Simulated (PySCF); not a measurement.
**Two-component Hartree-Fock for Ds⁹⁷⁺ (darmstadtium, charge +97)**

Start: [Ne] 3s2 3p1; 3p3/2 filled at m_j = +3/2. Calculated with PySCF 2.14 in an even-tempered Gaussian basis (17 s from 48 bohr⁻², ratio 2.4; 15 p from 63 bohr⁻², ratio 2.4; 4 d from 200 bohr⁻², ratio 2.6; 4 f from 300 bohr⁻², ratio 2.6): generalised Hartree-Fock with the X2C-1e Hamiltonian and a Gaussian nucleus; one run each with spin-orbit coupling (SO) screened by Boettger's factors, then bare. This is a chosen level, not necessarily the ground level.

| spinor shell | electrons | ε, screened SO (eV) | ε, bare SO (eV) | weight of nominal j (bare SO) | rms radius, bare SO (bohr) |
| --- | --- | --- | --- | --- | --- |
| 1s1/2 | 2 | -193886.1 | -193876.7 | 1.000 | 0.0112 |
| 2s1/2 | 2 | -47512.1 | -47509.9 | 1.000 | 0.0454 |
| 2p1/2 | 2 | -46558.1 | -46785.6 | 1.000 | 0.0369 |
| 2p3/2 | 4 | -36601.6 | -36564.7 | 1.000 | 0.0489 |
| 3s1/2 | 2 | -18972.0 | -18971.6 | 1.000 | 0.112 |
| 3p3/2 | 1 | -15912.5 | -15901.8 | 1.000 | 0.124 |

| quantity | screened SO | bare SO |
| --- | --- | --- |
| E (hartree) | -30100.92059 | -30112.10353 |
| M_J | 3/2 | 3/2 |
| ⟨J²⟩ | 3.750 | 3.750 |
| ⟨L²⟩ | 2.229 | 2.240 |
| ⟨S²⟩ | 0.979 | 0.990 |

Each row is a mean over spinors that exchange with the open shell spreads, by up to 46.329 eV (3s1/2).

Breit and QED terms are absent; they matter most for the inner s and p1/2 levels.

Densities and radii are taken from the X2C orbitals without a picture-change correction, which distorts them close to the nucleus.

Two timed runs behind this took 3.7 s of wall time each, on one thread of Arm Neoverse V2. The hosts were shared with other jobs. Work shared with other runs, such as the integrals, isn't counted.
